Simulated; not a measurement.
All-electron atom: Xe4+ in [Kr] 4d9.75 5s2 5p2 5d0.25 (fractional occupations, a model configuration).

All-electron calculation, Dirac Kohn-Sham, PBE, spin-unpolarised, spherical densities, finite nucleus; open shells fill j = l - 1/2 first; Fermi nuclear charge, rms radius 4.7859 fm. Program: a radial shooting solver on a logarithmic mesh with Libxc functionals.

Energy parts (eV):
| part | energy |
|---|---|
| total | -202599.946 |
| kinetic | 215242.717 |
| electron-nucleus | -490183.264 |
| Hartree | 77389.866 |
| exchange-correlation | -5049.264 |

Orbitals (lengths in bohr, moments of r in powers of bohr; r(90%) holds 90 % of the orbital's charge):
\begin{tabular}{lrrrrrrr}
orbital & occ. & eigenvalue (eV) & r(90%) & <1/r> & <r> & <r^4> & small-component weight \\ \hline
1s1/2 & 2 & -34395.27 & 0.0480 & 58.11 & 0.02666 & 2.435e-06 & 3.96e-02 \\
2s1/2 & 2 & -5393.918 & 0.177 & 13.59 & 0.1142 & 0.0004112 & 8.50e-03 \\
2p1/2 & 2 & -5070.873 & 0.158 & 13.57 & 0.09620 & 0.0002617 & 8.53e-03 \\
2p3/2 & 4 & -4746.227 & 0.166 & 12.47 & 0.1020 & 0.0003164 & 8.08e-03 \\
3s1/2 & 2 & -1143.252 & 0.450 & 4.860 & 0.3060 & 0.01747 & 2.54e-03 \\
3p1/2 & 2 & -1008.954 & 0.445 & 4.771 & 0.2961 & 0.01657 & 2.48e-03 \\
3p3/2 & 4 & -947.2723 & 0.462 & 4.499 & 0.3078 & 0.01917 & 2.36e-03 \\
3d3/2 & 4 & -710.9591 & 0.438 & 4.356 & 0.2786 & 0.01541 & 2.24e-03 \\
3d5/2 & 6 & -697.9211 & 0.443 & 4.286 & 0.2823 & 0.01612 & 2.20e-03 \\
4s1/2 & 2 & -246.5393 & 1.03 & 1.972 & 0.7152 & 0.4884 & 7.41e-04 \\
4p1/2 & 2 & -198.8901 & 1.08 & 1.864 & 0.7434 & 0.5975 & 6.79e-04 \\
4p3/2 & 4 & -186.5056 & 1.12 & 1.777 & 0.7707 & 0.6898 & 6.41e-04 \\
4d3/2 & 4 & -109.2227 & 1.30 & 1.542 & 0.8601 & 1.227 & 5.03e-04 \\
4d5/2 & 5.75 & -107.1947 & 1.32 & 1.520 & 0.8703 & 1.286 & 4.94e-04 \\
4f5/2 & 0 & -28.0449 & 2.65 & 0.8669 & 1.543 & 20.55 & 1.80e-04 \\
4f7/2 & 0 & -27.9301 & 2.66 & 0.8609 & 1.553 & 21.00 & 1.78e-04 \\
5s1/2 & 2 & -62.6077 & 2.42 & 0.7768 & 1.698 & 14.88 & 1.65e-04 \\
5p1/2 & 2 & -49.8473 & 2.70 & 0.6940 & 1.883 & 22.97 & 1.35e-04 \\
5p3/2 & 0 & -47.9306 & 2.79 & 0.6684 & 1.945 & 26.02 & 1.28e-04 \\
5d3/2 & 0.25 & -30.1070 & 3.64 & 0.5139 & 2.503 & 73.91 & 8.20e-05 \\
5d5/2 & 0 & -29.8624 & 3.66 & 0.5095 & 2.524 & 76.25 & 8.10e-05 \\
6s1/2 & 0 & -26.0333 & 4.84 & 0.3780 & 3.469 & 243.5 & 5.42e-05 \\
\end{tabular}

The highest occupied level is 5d3/2 at -30.107 eV. The configuration is held as typed, so some empty levels lie below it. The density falls to 0.001 e/bohr^3 at r = 3.50 bohr.

The run behind this needed 0.2 s of wall time on one thread (processor not recorded).
